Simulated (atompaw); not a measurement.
**PBE PAW (atompaw) dataset for Mg (Z = 12), scalar-relativistic all-electron reference.**

The input file (atompaw 4.2.0.5):

```
Mg 12
GGA-PBE scalarrelativistic loggrid 1500 logderivrange -2 5 176
3 3 0 0 0 0
3 1 0
0 0 0
c
c
v
c
v
2
3.00 2.65 2.00 2.70
y
0.05
n
y
3.05
n
y
-0.15
n
custom polynom2 7 10 vanderbiltortho besselshape
3 0 vpsmatchnc
3.00
3.00
3.00
3.00
3.00
PWSCFOUT
UPFDX 0.0125d0 UPFXMIN -7.d0 UPFZMESH 12.d0
END
```

Command:

```bash
atompaw < Mg.input > Mg.log
```

Output (summary file):

```
Completed calculations for Mg (AE)

 Exchange-correlation type: GGA, Perdew-Burke-Ernzerhof

 Radial integration grid is logarithmic
 r0 =   6.5145318E-04 h =   7.8174382E-03   n =      1500 rmax =   8.0000000E+01

 Scalar relativistic calculation

 AEatom converged in  30 iterations
   nz     =  12.00
   delta  =       7.388597096306E-17

 All Electron Orbital energies:
  n  l      occupancy      energy
  1  0      2.0000000E+00 -9.2582622E+01
  2  0      2.0000000E+00 -5.8685342E+00
  3  0      2.0000000E+00 -3.4584762E-01
  2  1      6.0000000E+00 -3.4260501E+00
  3  1      0.0000000E+00 -9.7748524E-02

 Total energy
   Total                    :     -400.55967228090151

 ---
 Completed calculations for Mg (SC)

 Exchange-correlation type: GGA, Perdew-Burke-Ernzerhof

 Radial integration grid is logarithmic
 r0 =   6.5145318E-04 h =   7.8174382E-03   n =      1500 rmax =   8.0000000E+01

 Scalar relativistic calculation

 SCatom converged in   1 iterations
   nz     =  12.00
   delta  =       6.135202729516E-19

 Valence Electron Orbital energies:
  n  l      occupancy      energy
   3  0      2.0000000E+00 -3.4584762E-01
   3  1      0.0000000E+00 -9.7748525E-02

 Total energy
   Total                    :     -400.55967228089224
   Valence                  :      -33.50526523758036

 PAW parameters:
       lmax =            2
         rc =    2.9996439433990512
        irc =         1080
   rc_shape =    2.6676688563743975
    rc_vloc =    2.0131443551698034
    rc_core =    2.7097155553611461
   Vloc: VPS match (norm-conservation) with l= 3;e=   0.0000E+00
   Projector type: improved polynomial pseudization + Vanderbilt ortho.
   Bessel compensation charge shape zeroed at   2.6677E+00

 Number of basis functions     5
 No.   n  nodes  l      Energy         Cp coeff         Occ
  1    3    2    0   -0.3458476E+00  0.2393280E+03  0.2000000E+01
  2  999    3    0    0.5000000E-01  0.2629234E+02  0.0000000E+00
  3    3    1    1   -0.9774853E-01  0.9395004E+01  0.0000000E+00
  4  999    2    1    0.3050000E+01  0.5263647E+00  0.0000000E+00
  5  999    0    2   -0.1500000E+00 -0.4346318E+02  0.0000000E+00

 Eigenvalues of overlap operator (in the basis of projectors):
    1        3.18718122E-01
    2        3.37595387E+00
    3        5.86427868E+02
    4        6.38879359E+02
    5        1.61269106E+03

 Orbital leakage outside PAW augmentation regions
   orb  is_core?  %out_of_sphere
   1 0    T           0.00
   2 0    T           0.00
   3 0    F          48.49
   2 1    T           0.02
   3 1    F          77.23

 Summary of PAW energies
   Total valence energy     :    -33.50526929288662
   Smooth energy            :      0.63005306013266
   One center               :    -34.13532235301928
   Smooth kinetic           :      0.42225163226515
   Vloc energy              :     -0.23730693614048
   Smooth exch-corr         :     -0.68226960669950
   One-center xc            :    -31.99158580953820
```

Note: ghost state, extra bound levels that the all-electron valence spectrum of the same l lacks: d at -1.32 eV. A true bound ghost makes a file unfit for plane-wave use.

The run took about 1.5 s on one core of a shared server CPU.
